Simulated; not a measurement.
**Abstraction of Cl: Si(CH3)(SiH3)Cl2 + CF3 → Si(CH3)(SiH3)Cl + CClF3**

Species: Si(CH3)(SiH3)Cl2, singlet; CF3 (trifluoromethyl radical) `F[C](F)F`, doublet; Si(CH3)(SiH3)Cl, doublet; CClF3 `FC(F)(F)Cl`, singlet. A radical takes Cl: the energy is the difference in strength between the Si–Cl bond broken and the C–Cl bond made.

Shapes, held fixed at every level: PBE0-D4/def2-TZVP. Programs: an electronic-structure code. The zero-point and thermal change to 298 K, harmonic and unscaled (PBE0-D4/def2-TZVP), is -0.1 kJ/mol.

```json
{"level": "SPW92/def2-TZVPP", "kind": "LDA", "ΔH(298 K) (kJ/mol)": "+68.8", "less CCSD(T)/CBS estimate": "-31.0", "core time (sum over the molecules)": "19 s"}
{"level": "r2SCAN-D4/def2-TZVPP", "kind": "meta-GGA", "ΔH(298 K) (kJ/mol)": "+97.9", "less CCSD(T)/CBS estimate": "-1.9", "core time (sum over the molecules)": "61 s"}
{"level": "PBE0-D4/def2-TZVPP", "kind": "global hybrid", "ΔH(298 K) (kJ/mol)": "+94.5", "less CCSD(T)/CBS estimate": "-5.3", "core time (sum over the molecules)": "49 s"}
{"level": "r2SCAN0-D4/def2-TZVPP", "kind": "global hybrid", "ΔH(298 K) (kJ/mol)": "+104.1", "less CCSD(T)/CBS estimate": "+4.3", "core time (sum over the molecules)": "71 s"}
{"level": "wB97X-V/def2-TZVPP", "kind": "range-separated hybrid", "ΔH(298 K) (kJ/mol)": "+100.6", "less CCSD(T)/CBS estimate": "+0.8", "core time (sum over the molecules)": "1.8 min"}
{"level": "CCSD(T)/def2-SVP", "kind": "coupled cluster or CI", "ΔH(298 K) (kJ/mol)": "+86.7", "less CCSD(T)/CBS estimate": "-13.1", "core time (sum over the molecules)": "51 s"}
{"level": "CCSD(T)/def2-TZVPP", "kind": "coupled cluster or CI", "ΔH(298 K) (kJ/mol)": "+97.4", "less CCSD(T)/CBS estimate": "-2.4", "core time (sum over the molecules)": "45 min"}
{"level": "CCSD(T)/CBS estimate", "kind": "coupled cluster or CI", "ΔH(298 K) (kJ/mol)": "+99.8", "less CCSD(T)/CBS estimate": "0.0", "core time (sum over the molecules)": "49 min"}
```

The highest level, CCSD(T)/CBS estimate, gives ΔH(298 K) = +99.8 kJ/mol; the levels span +68.8 to +104.1. The column of differences is taken from that level and isn't an error. No measured value is set beside it here. Open shells run unrestricted. The CBS estimate extrapolates MP2 from def2-TZVPP and def2-QZVPP and adds CCSD(T) − MP2 in the triple-zeta set, cores frozen. Core time is wall time times threads, on shared x86 and Arm servers, and rough.

Run times: 32 of the runs behind this (inputs of 4 to 11 atoms) took 0.7 s to 19 min of wall time each (median 6 s), on 2 to 4 threads of Arm Neoverse V2 (where recorded). Among them: PBE0-D4/def2-TZVPP single point (4 runs), 1.3 to 6.5 s each; CCSD(T)/def2-SVP single point (4 runs), 1 to 8 s each; r2SCAN-D4/def2-TZVPP single point (4 runs), 2.2 to 8 s each; wB97X-V/def2-TZVPP single point (4 runs), 3.2 to 14 s each; PBE0-D4/def2-TZVP vibrational analysis (4 runs), 20 s to 3.2 min each; CCSD(T)/def2-TZVPP single point (4 runs), 14 s to 19 min each. Each time covers all that its run computed. Some hosts were shared with other jobs. The program was a development build.
